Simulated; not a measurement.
Th V, 86 electrons, occupied as [Rn]. Method: Dirac Kohn-Sham, PBE, spin-unpolarised, spherical densities, point nucleus; computed with a radial shooting solver on a logarithmic mesh with Libxc functionals.

Unscreened Slater integrals over Kohn-Sham orbitals (cm^-1). Large and small components are both included.

\begin{tabular}{lr}
integral & value \\ \hline
F0(6p3/2,6p3/2) & 105820 \\
F2(6p3/2,6p3/2) & 58398 \\
F0(6p3/2,6p1/2) & 111050 \\
G2(6p3/2,6p1/2) & 58367 \\
F0(6p3/2,6s1/2) & 115340 \\
G1(6p3/2,6s1/2) & 69944 \\
F0(6p3/2,5d5/2) & 128260 \\
F2(6p3/2,5d5/2) & 43536 \\
G1(6p3/2,5d5/2) & 12967 \\
G3(6p3/2,5d5/2) & 12504 \\
F0(6p1/2,6p1/2) & 117610 \\
F0(6p1/2,6s1/2) & 123110 \\
G1(6p1/2,6s1/2) & 84786 \\
F0(6p1/2,5d5/2) & 140230 \\
G3(6p1/2,5d5/2) & 18593 \\
F0(6s1/2,6s1/2) & 129780 \\
F0(6s1/2,5d5/2) & 151690 \\
G2(6s1/2,5d5/2) & 28419 \\
F0(5d5/2,5d5/2) & 209760 \\
F2(5d5/2,5d5/2) & 111290 \\
F4(5d5/2,5d5/2) & 75698 \\
\end{tabular}

The run behind this needed 0.24 s (wall time) on one thread of Arm Neoverse N1. The host was shared with other jobs.
